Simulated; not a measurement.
The fermium ion Fm4+, 96 electrons, occupied as [Rn] 5f10 (the NIST ground configuration).

Method: scalar-relativistic Kohn-Sham, exchange-only PBE, spin-unpolarised, spherical densities, point nucleus; computed with a radial shooting solver on a logarithmic mesh with Libxc functionals.

Energy parts (hartree):
total: -34724.1056
kinetic: 42686.8006
electron-nucleus: -89457.7233
Hartree: 12589.6870
exchange: -542.8700

Orbitals (lengths in bohr, moments of r in powers of bohr; r(90%) holds 90 % of the orbital's charge):
orbital  occ.  eigenvalue (hartree)  r(90%)
1s          2             -5256.742  0.0224
2s          2             -1017.121  0.0788
2p          6             -815.5485  0.0789
3s          2             -264.7038   0.191
3p          6             -209.8863   0.204
3d         10             -168.8418   0.193
4s          2             -71.84580   0.399
4p          6             -54.03303   0.439
4d         10             -38.39645   0.464
4f         14             -22.58315   0.467
5s          2             -17.83260   0.796
5p          6             -12.11931   0.911
5d         10              -6.75121    1.07
6s          2              -3.82194    1.73
6p          6              -2.43315    2.16
5f         10              -1.83937    1.61

The highest occupied level is 5f at -50.052 eV. The density falls to 0.001 e/bohr^3 at r = 3.18 bohr. For comparison, the ionisation energy in NIST's Atomic Spectra Database is 55 eV (theoretical). In exact Kohn-Sham theory the highest level is minus the ionisation energy, but local and semilocal functionals leave it too shallow, through self-interaction and a potential that decays too fast; potentials with the right tail come closer.

Beside tabulated values, note that spin-unpolarised runs miss the spin-polarisation part of the exchange energy of open shells, and scalar-relativistic runs lack spin-orbit coupling.

Time and hardware: the calculation behind this took 0.16 s on one thread (processor not recorded).
